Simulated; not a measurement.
Species: neutral flerovium. Configuration: [Rn] 5f14 6d10 7s2 7p2 (a chosen configuration; the ground configuration is not known).

Calculated with a radial shooting solver on a logarithmic mesh with Libxc functionals: scalar-relativistic Kohn-Sham, LDA (Slater exchange, Perdew-Wang correlation), spin-polarised, spherical densities, point nucleus; open shells are filled with parallel spins first (spin-orbit coupling, left out, can overturn this in heavy ions); hard spherical wall at 6 bohr.

Energy parts (Ry):
total: -98822.9130
kinetic: 136301.3996
electron-nucleus: -268596.5326
Hartree: 34843.8485
exchange-correlation: -1371.6284

Orbitals (lengths in bohr, moments of r in powers of bohr; <r^-3> diverges for s and p1/2; r(max) is where P^2 peaks):
orbital,occ.,eigenvalue (Ry),r(max),<r^-3>
1s up,1,-14975.98,0.004916,-
1s down,1,-14975.98,0.004916,-
2s up,1,-3079.033,0.03275,-
2s down,1,-3079.033,0.03275,-
2p up,3,-2257.441,0.03109,127100
2p down,3,-2257.440,0.03109,127100
3s up,1,-828.1291,0.09551,-
3s down,1,-828.1285,0.09551,-
3p up,3,-610.1680,0.1055,33740
3p down,3,-610.1674,0.1055,33740
3d up,5,-487.7259,0.08759,2865
3d down,5,-487.7254,0.08759,2865
4s up,1,-238.6725,0.2122,-
4s down,1,-238.6717,0.2122,-
4p up,3,-168.4620,0.2408,9872
4p down,3,-168.4612,0.2408,9872
4d up,5,-121.9511,0.2438,792.2
4d down,5,-121.9502,0.2438,792.2
4f up,7,-79.39286,0.2048,186.0
4f down,7,-79.39206,0.2048,186.0
5s up,1,-63.16687,0.4218,-
5s down,1,-63.16549,0.4218,-
5p up,3,-39.69298,0.4889,2874
5p down,3,-39.69153,0.4889,2874
5d up,5,-22.62529,0.5372,204.7
5d down,5,-22.62346,0.5372,204.7
5f up,7,-7.10428,0.5887,35.86
5f down,7,-7.10187,0.5887,35.87
6s up,1,-12.03281,0.8294,-
6s down,1,-12.02926,0.8294,-
6p up,3,-5.58807,1.015,603.4
6p down,3,-5.58398,1.015,603.8
6d up,5,-1.15898,1.297,25.96
6d down,5,-1.13962,1.294,26.40
6f up,0,0.79864,3.763,0.2910
6f down,0,0.87819,3.802,0.3033
7s up,1,-1.09592,1.882,-
7s down,1,-1.04384,1.867,-
7p up,2,-0.14978,2.785,52.57
7p down,0,-0.06786,2.754,54.07
7d up,0,0.53829,3.869,4.077
7d down,0,0.61506,3.896,3.835

The highest occupied level is 7p up at -2.038 eV. The density falls to 0.001 e/bohr^3 at r = 4.62 bohr. Summed over all electrons, <r^2> = 84.12 bohr^2, which gives a Langevin (diamagnetic) susceptibility term of -66.6 x 10^-6 cm^3/mol. The pressure on the wall is 4.13 GPa. Spin moment in Bohr magnetons: 2.

The run behind this took 0.46 s of wall time on one thread (processor not recorded).
